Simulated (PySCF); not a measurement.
Compound: C₇H₁₀ClFO.
Z-matrix (Å and degrees, GFN2-xTB geometry), rows numbered from 1:
```
C 
C   1  1.5213
C   2  1.5301  1  113.82
C   3  1.5274  2  103.57  1  -164.01
C   4  1.5382  3  105.15  2    33.90
F   5  1.3806  4  110.31  3   105.73
C   5  1.5134  4  112.29  3  -131.69
O   7  1.1877  5  125.54  4    33.00
Cl  7  1.7490  5  113.32  4  -150.69
C   2  1.5316  1  112.85  3  -116.60
H   1  1.0878  2  110.59  3    57.52
H   1  1.0870  2  110.25  3   -62.41
H   1  1.0872  2  110.54  3   177.74
H   2  1.0943  1  109.41  3   122.03
H   3  1.0910  2  109.56  1   -46.41
H   3  1.0879  2  112.64  1    74.62
H   4  1.0902  3  110.55  2   -83.47
H   4  1.0885  3  113.15  2   154.00
H  10  1.0912  2  110.39  1    40.86
H  10  1.0892  2  112.86  1   -80.64
```

NICS = −σ at a ghost point: NICS(0) at the centroid of the ring atoms, NICS(1) 1 Å to either side along the normal of their mean plane, zz for the tensor component along that normal. Level: GIAO PBE0/pcSseg-1 (PySCF, non-relativistic, gas phase) on the GFN2-xTB geometry, one conformer.

Ring bond lengths (Å), with Mayer bond orders in brackets: C2–C3 1.530 (0.99), C3–C4 1.527 (1.04), C4–C5 1.538 (0.98), C5–C10 1.545 (0.98), C10–C2 1.532 (0.98).

Q: Give the NICS values of each ring in ppm.

A: 
| ring | type | NICS(0) | NICS(1), two faces | NICS(1)zz, two faces | rms pucker (Å) | centre to ring atoms, mean (Å) |
| --- | --- | --- | --- | --- | --- | --- |
| C2–C3–C4–C5–C10 | 5-membered carbocycle; formal bonds all single | -4.7 | -3.1 / -4.3 | -0.8 / -3.1 | 0.18 | 1.28 |

Q: What can be read from them?

A: 
- C2–C3–C4–C5–C10: mean NICS(1)zz -2.0 ppm, near zero. C2, C3, C4, C5, C10 have four or more neighbours, so the value isn't read as a sign of a π ring current.

Timing: the PBE0/pcSseg-1 NMR shielding run behind this (20 atoms in its input) took 47 s of wall time on one thread of Arm Neoverse V1, with a peak memory of 1 GiB. The machine was shared with other jobs, which can slow a run.
